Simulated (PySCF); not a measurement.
A species of formula C7H15B has this rotational fingerprint, computed with PBE0-D3(BJ)/def2-SVP geometry optimisation, gas phase in PySCF:

| Item | Value |
| --- | --- |
| Rotational constants | A = 2653, B = 1688, C = 1375 MHz |
| Dipole components | \|μa\| = 1.18 D, \|μb\| = 0.42 D, \|μc\| = 2.05 D |
| Inertial defect | -122.41 u·Å² |
| κ | -0.51 |

Problem. Which structure is it? (One computed conformer of each.)
A. `[BH2:1][CH2:2]/[C:3]([CH3:4])=[C:5](\[CH3:6])[CH2:7][CH3:8]` with H–B1–C2–C3 -84° and 112°, B1–C2–C3–C4 103°, C3–C5–C7–C8 -99°
B. `[CH3:1][CH2:2][C@@H:3]1[CH2:4][BH:5][CH2:6][C@@H:7]1[CH3:8]` with C1–C2–C3–C4 -65°, C2–C3–C4–B5 -158°, C3–C4–B5–C6 9°, C4–B5–C6–C7 15°, B5–C6–C7–C8 90°
C. `[CH3:1][C:2]([CH3:3])([CH3:4])[BH:5][CH:6]1[CH2:7][CH2:8]1` with C2–B5–C6–C7 141°
D. `[CH2:1]=[CH:2][CH2:3][B:4]([CH3:5])[CH2:6][CH2:7][CH3:8]` with C1–C2–C3–B4 -107°, C2–C3–B4–C5 -174°, C3–B4–C6–C7 177°, B4–C6–C7–C8 179°

Solution. A. It is BC/C(C)=C(\C)CC, an asymmetric top, point group C1. The candidates at the same level (rigid rotor, commonest isotopes):

| SMILES | A (MHz) | B (MHz) | C (MHz) | μa (D) | μb (D) | μc (D) | Δ (u·Å²) | point group | rotor |
| --- | --- | --- | --- | --- | --- | --- | --- | --- | --- |
| C=CCB(C)CCC | 2475 | 1049 | 775.5 | 0.37 | 0.49 | 0.16 | -34.36 | C1 | asymmetric top |
| BC/C(C)=C(\C)CC | 2653 | 1688 | 1375 | 1.18 | 0.42 | 2.05 | -122.41 | C1 | asymmetric top |
| CC[C@@H]1CBC[C@@H]1C | 3170 | 1508 | 1192 | 0.27 | 0.36 | 0.23 | -70.59 | C1 | asymmetric top |
| CC(C)(C)BC1CC1 | 3583 | 1051 | 1034 | 0.62 | 0.07 | 0.44 | -132.86 | near Cs | – |

`CC[C@@H]1CBC[C@@H]1C` has A 20 % too high; `CC(C)(C)BC1CC1` has B 38 % too low; `C=CCB(C)CCC` has C 44 % too low. No structure here is proved a minimum.

Time and hardware: 4 timed runs behind this (PBE0-D3(BJ)/def2-SVP geometry optimisation; inputs of 23 atoms) took 1.7 to 5.8 min of wall time each, on one thread of Arm Neoverse V2 or Intel Xeon at 2.7 GHz. The hosts were shared with other jobs.
